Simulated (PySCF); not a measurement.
**Potential energy of AcB along the bond**

Set-up: Ac ANO-RCC-VDZP, B ANO-RCC-VDZP; spin-free X2C with a Gaussian nucleus (PySCF 2.14). Energies in eV from Ac (6d1 7s2) + B in their ground configurations at the same level. State: quintet, about 0.1 electrons in the 5f shell (Mulliken).

All columns are PBE0. A positive dipole means Ac(−)B(+).

| R (Å) | E (eV) | μ (D) | Mulliken charge on Ac (basis-dependent) | HOMO (eV) | LUMO (eV) | Mayer bond order | ⟨S²⟩ |
| --- | --- | --- | --- | --- | --- | --- | --- |
| 2.111 | -1.557 | -3.95 | 0.26 | -4.32 | -2.01 | 2.24 | 6.00 |
| 2.209 | -2.039 | -4.46 | 0.25 | -4.34 | -2.05 | 2.20 | 6.00 |
| 2.308 | -2.312 | -4.90 | 0.23 | -4.29 | -2.10 | 2.16 | 6.00 |
| 2.381 | -2.410 | -5.20 | 0.23 | -4.25 | -2.13 | 2.14 | 6.00 |
| 2.455 | -2.437 | -5.45 | 0.22 | -4.22 | -2.17 | 2.10 | 6.00 |
| 2.529 | -2.409 | -5.66 | 0.22 | -4.18 | -2.21 | 2.07 | 6.00 |
| 2.627 | -2.304 | -5.89 | 0.22 | -4.14 | -2.25 | 2.02 | 6.00 |
| 2.750 | -2.101 | -6.08 | 0.22 | -4.09 | -2.30 | 1.96 | 6.00 |
| 2.897 | -1.797 | -6.16 | 0.22 | -4.00 | -2.33 | 1.87 | 6.00 |
| 3.093 | -1.355 | -6.03 | 0.22 | -3.83 | -2.36 | 1.73 | 6.00 |

A fit through these points gives, at Re = 2.451 Å, μ = -5.44 D and dμ/dR = -3.19 D/Å; the reduced mass is 10.5 u.

Problem. How strong is the fundamental in the double-harmonic approximation, I = 42.26·(dμ/dR)²/μred km/mol?

Solution. I = 42.26·(-3.19)²/10.5 = 41.0 km/mol at PBE0.

Spin–orbit coupling is left out, which matters for elements this heavy, above all for dissociation energies. With d or f electrons several states lie close, and the lowest PBE0 determinant need not be the measured ground state.
